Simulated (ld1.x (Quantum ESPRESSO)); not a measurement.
## Plane-wave convergence, ultrasoft potential for plutonium (Pu)

| Item | Value |
| --- | --- |
| Element | Pu |
| Generator | ld1.x (Quantum ESPRESSO) 7.5 |
| Type | ultrasoft |
| Functional | LDA (PZ) |
| Relativity | scalar-relativistic |
| Frozen core | [Xe] 4f14 5d10 |
| Valence charge | 16 |
| Reference configuration | 5f5 6s2 6p6 6d0 7s0 7p0 (charge +3) |
| Partial waves | 6s (bound): rcut 1.75, rcutus 2.00 bohr; 7s (bound, empty): rcut 1.75, rcutus 2.00 bohr; 6p (bound): rcut 2.15, rcutus 2.45 bohr; 7p (bound, empty): rcut 2.15, rcutus 2.45 bohr; 6d (bound, empty): rcut 2.25, rcutus 3.00 bohr; 6d channel at -1 Ry: rcut 2.25, rcutus 3.00 bohr; 5f (bound): rcut 1.10, rcutus 1.30 bohr; 5f channel at 2.05 Ry: rcut 1.10, rcutus 1.30 bohr |
| Local potential | all-electron potential smoothed inside 2.10 bohr (lloc = -1) |
| Core correction | none |
| Augmentation charge | PSQ, radius 0.90 bohr |

The pseudo-atom Hamiltonian at the reference potential is diagonalised in spherical Bessel functions j_l(qr) that vanish at 20 bohr, with q² up to the cutoff. All-electron valence levels (Ry): 6s -5.5644, 7s -1.6686, 6p -3.5253, 7p -1.1899, 6d -1.6892, 5f -2.1011.

Problem. How do the lowest levels (Ry) of each channel move with the cutoff, and are there ghosts?

Solution.

```
cutoff (Ry)     s #1     s #2     p #1     p #2     p #3     d #1     d #2     f #1  Σ f·Δε (mRy)
          8  -5.5225  -1.6611  -3.4973  -1.1485  -0.5872  -1.6812  -0.7125  -0.7846        6834.6
         15  -5.5638  -1.6683  -3.5250  -1.1833  -0.6017  -1.6890  -0.7180  -0.9102        5958.4
         25  -5.5643  -1.6685  -3.5252  -1.1897  -0.6044  -1.6891  -0.7180  -1.1627        4693.2
         40  -5.5644  -1.6686  -3.5253  -1.1899  -0.6045  -1.6892  -0.7180  -1.6698        2157.1
         60  -5.5644  -1.6686  -3.5253  -1.1899  -0.6045  -1.6892  -0.7180  -2.0452         280.2
         90  -5.5644  -1.6686  -3.5253  -1.1899  -0.6045  -1.6892  -0.7180  -2.0997           7.6
        120  -5.5644  -1.6686  -3.5253  -1.1899  -0.6045  -1.6892  -0.7180  -2.1007           2.5
        180  -5.5644  -1.6686  -3.5253  -1.1899  -0.6045  -1.6892  -0.7180  -2.1011           0.5
        400  -5.5644  -1.6686  -3.5253  -1.1899  -0.6045  -1.6892  -0.7180  -2.1012           0.0
```

Result: no extra level below or beside the all-electron valence levels (s, p, d, f tested); 10 mRy is reached at 90 Ry and 1 mRy at 140 Ry.

Test run stopped at test 8 of 9 (negative rho).

The run behind this took 3.2 s on one thread (processor not recorded).
